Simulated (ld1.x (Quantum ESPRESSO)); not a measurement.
**Pr PAW: all-electron and pseudo phase curves**

ld1.x (Quantum ESPRESSO) 7.5 input, shortened:

```
&input
   title='Pr', zed=59., rel=1, dft='PW91', iswitch=3,
   config='[Xe] 4f3 5d0 6s2 6p0'
 /
 &inputp
   pseudotype=3, lpaw=.true., tm=.true., lloc=-2, rcloc=2.40,
   nlcc=.true., new_core_ps=.true., rcore=0.85,
   which_augfun='PSQ', rmatch_augfun_nc=.true.
 /
8
5S  1  0   2.00   0.00  2.82  3.64  0.0
6S  2  0   2.00   0.00  2.82  3.64  0.0
5P  2  1   6.00   0.00  3.16  3.36  0.0
6P  3  1   0.00   0.00  3.16  3.36  0.0
4D  3  2  10.00   0.00  1.78  2.00  0.0
5D  4  2   0.00   0.00  1.78  2.00  0.0
4F  4  3   3.00   0.00  1.10  1.44  0.0
4F  4  3   0.00   0.25  1.10  1.44  0.0
 &test
   configts(1)='4d10 4f3 5s2 5p6 5d0 6s2 6p0'
 /
```

The phase is arctan(r·u′/u) with u = r·R(r), unwrapped; energies in Ry, scanned from -10 to 5 Ry. A pole is an energy at which the radial function vanishes at the test radius. The pseudo phase is shifted by a multiple of π to meet the all-electron one at the reference energy, and phase errors are pseudo minus all-electron; the curves can meet again beyond the range given. Levels narrower than the energy grid can be missing from the lists of poles. n/a: not evaluated, since a narrow level or a reset projector energy made the automatic matching unsafe.

```
channel  radius (bohr)  reference energy (Ry)  poles, all-electron  poles, pseudo  unbroken range about the reference energy with phases within 0.05 rad  phase error 1 Ry above the reference energy (rad)
      s           3.97                  -0.26           0.77, 4.87           0.89                                                                    n/a                                                n/a
      p           3.97                  -0.09          -1.55, 1.51    -1.55, 0.68                                                              below 0.1                                             -0.370
      d           3.97                  -0.15           0.14, 2.93     0.14, 3.12                                                              below 1.0                                             +0.014
      f           3.97                  -0.10          -0.07, 1.91    -0.07, 1.91                                                              below 3.0                                             -0.000
```

The ghost test of this file was not conclusive. Its overlap operator is not positive definite in a basis up to 400 Ry (lowest eigenvalue p -0.11), so the file is unfit for use: the generalised eigenproblem breaks down once the basis is large enough, and its test numbers describe a broken file.

Phases in the d channel:

```json
{"E (Ry)": "-10.00", "all-electron": "1.491", "pseudo": "1.491"}
{"E (Ry)": "-9.76", "all-electron": "1.490", "pseudo": "1.490"}
{"E (Ry)": "-9.52", "all-electron": "1.489", "pseudo": "1.489"}
{"E (Ry)": "-9.28", "all-electron": "1.488", "pseudo": "1.488"}
{"E (Ry)": "-9.04", "all-electron": "1.486", "pseudo": "1.486"}
{"E (Ry)": "-8.80", "all-electron": "1.485", "pseudo": "1.485"}
{"E (Ry)": "-8.56", "all-electron": "1.484", "pseudo": "1.484"}
{"E (Ry)": "-8.32", "all-electron": "1.483", "pseudo": "1.483"}
{"E (Ry)": "-8.08", "all-electron": "1.482", "pseudo": "1.482"}
{"E (Ry)": "-7.84", "all-electron": "1.480", "pseudo": "1.480"}
{"E (Ry)": "-7.60", "all-electron": "1.479", "pseudo": "1.479"}
{"E (Ry)": "-7.36", "all-electron": "1.477", "pseudo": "1.477"}
{"E (Ry)": "-7.12", "all-electron": "1.476", "pseudo": "1.476"}
{"E (Ry)": "-6.88", "all-electron": "1.474", "pseudo": "1.474"}
{"E (Ry)": "-6.64", "all-electron": "1.472", "pseudo": "1.472"}
{"E (Ry)": "-6.40", "all-electron": "1.470", "pseudo": "1.470"}
{"E (Ry)": "-6.16", "all-electron": "1.468", "pseudo": "1.468"}
{"E (Ry)": "-5.92", "all-electron": "1.466", "pseudo": "1.466"}
{"E (Ry)": "-5.68", "all-electron": "1.464", "pseudo": "1.464"}
{"E (Ry)": "-5.44", "all-electron": "1.462", "pseudo": "1.462"}
{"E (Ry)": "-5.20", "all-electron": "1.459", "pseudo": "1.459"}
{"E (Ry)": "-4.96", "all-electron": "1.456", "pseudo": "1.456"}
{"E (Ry)": "-4.72", "all-electron": "1.454", "pseudo": "1.454"}
{"E (Ry)": "-4.48", "all-electron": "1.450", "pseudo": "1.450"}
{"E (Ry)": "-4.24", "all-electron": "1.447", "pseudo": "1.447"}
{"E (Ry)": "-4.00", "all-electron": "1.443", "pseudo": "1.443"}
{"E (Ry)": "-3.76", "all-electron": "1.439", "pseudo": "1.439"}
{"E (Ry)": "-3.52", "all-electron": "1.434", "pseudo": "1.434"}
{"E (Ry)": "-3.28", "all-electron": "1.429", "pseudo": "1.429"}
{"E (Ry)": "-3.04", "all-electron": "1.423", "pseudo": "1.423"}
{"E (Ry)": "-2.80", "all-electron": "1.417", "pseudo": "1.417"}
{"E (Ry)": "-2.56", "all-electron": "1.409", "pseudo": "1.409"}
{"E (Ry)": "-2.32", "all-electron": "1.401", "pseudo": "1.401"}
{"E (Ry)": "-2.08", "all-electron": "1.390", "pseudo": "1.390"}
{"E (Ry)": "-1.84", "all-electron": "1.378", "pseudo": "1.378"}
{"E (Ry)": "-1.60", "all-electron": "1.362", "pseudo": "1.362"}
{"E (Ry)": "-1.36", "all-electron": "1.341", "pseudo": "1.341"}
{"E (Ry)": "-1.12", "all-electron": "1.312", "pseudo": "1.312"}
{"E (Ry)": "-0.88", "all-electron": "1.267", "pseudo": "1.267"}
{"E (Ry)": "-0.64", "all-electron": "1.181", "pseudo": "1.181"}
{"E (Ry)": "-0.40", "all-electron": "0.928", "pseudo": "0.928"}
{"E (Ry)": "-0.16", "all-electron": "-0.727", "pseudo": "-0.727"}
{"E (Ry)": "0.08", "all-electron": "-1.512", "pseudo": "-1.512"}
{"E (Ry)": "0.32", "all-electron": "-1.684", "pseudo": "-1.682"}
{"E (Ry)": "0.56", "all-electron": "-1.797", "pseudo": "-1.792"}
{"E (Ry)": "0.80", "all-electron": "-1.935", "pseudo": "-1.923"}
{"E (Ry)": "1.04", "all-electron": "-2.210", "pseudo": "-2.170"}
{"E (Ry)": "1.28", "all-electron": "-3.023", "pseudo": "-2.865"}
{"E (Ry)": "1.52", "all-electron": "-4.032", "pseudo": "-3.921"}
{"E (Ry)": "1.76", "all-electron": "-4.380", "pseudo": "-4.331"}
{"E (Ry)": "2.00", "all-electron": "-4.521", "pseudo": "-4.490"}
{"E (Ry)": "2.24", "all-electron": "-4.598", "pseudo": "-4.574"}
{"E (Ry)": "2.48", "all-electron": "-4.648", "pseudo": "-4.627"}
{"E (Ry)": "2.72", "all-electron": "-4.685", "pseudo": "-4.665"}
{"E (Ry)": "2.96", "all-electron": "-4.716", "pseudo": "-4.695"}
{"E (Ry)": "3.20", "all-electron": "-4.744", "pseudo": "-4.721"}
{"E (Ry)": "3.44", "all-electron": "-4.772", "pseudo": "-4.744"}
{"E (Ry)": "3.68", "all-electron": "-4.803", "pseudo": "-4.767"}
{"E (Ry)": "3.92", "all-electron": "-4.840", "pseudo": "-4.792"}
{"E (Ry)": "4.16", "all-electron": "-4.891", "pseudo": "-4.819"}
{"E (Ry)": "4.40", "all-electron": "-4.974", "pseudo": "-4.853"}
{"E (Ry)": "4.64", "all-electron": "-5.146", "pseudo": "-4.900"}
{"E (Ry)": "4.88", "all-electron": "-5.696", "pseudo": "-4.971"}
```

Timing: the calculation behind this took 2.6 s (wall time) on one thread (processor not recorded).
